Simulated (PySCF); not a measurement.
## Finite-field polarisability of Co²⁺ (cobalt, charge +2)

[Ar] 3d7, high-spin 4F determinant. All numbers are calculated (PySCF 2.14, no relativity, point nucleus, in aug-cc-pVDZ (7s6p4d2f, 59 functions)). Frozen: [Ar]. Energy changes in a uniform field (μhartree):

```
axis  F (au)        HF       MP2      CCSD   CCSD(T)
   x  0.0084  -100.244  -111.809  -110.633  -111.750
   x  0.0168  -401.124  -447.463  -442.758  -447.244
   y  0.0084  -100.244  -111.809  -110.633  -111.750
   y  0.0168  -401.124  -447.463  -442.758  -447.244
   z  0.0084  -100.252  -111.821  -110.644  -111.763
   z  0.0168  -401.240  -447.649  -442.951  -447.446
```

Question: Derive α along x at CCSD(T) from the two fields.

Answer: With ΔE = −αF²/2 − γF⁴/24, α = −(16 ΔE(F) − ΔE(2F))/(6F²) = 3.167 bohr³.

Question: And the mean polarisability at each level?

Answer: HF 2.841, MP2 3.169, CCSD 3.135, CCSD(T) 3.167 bohr³.

A double-zeta set is small for polarisabilities.
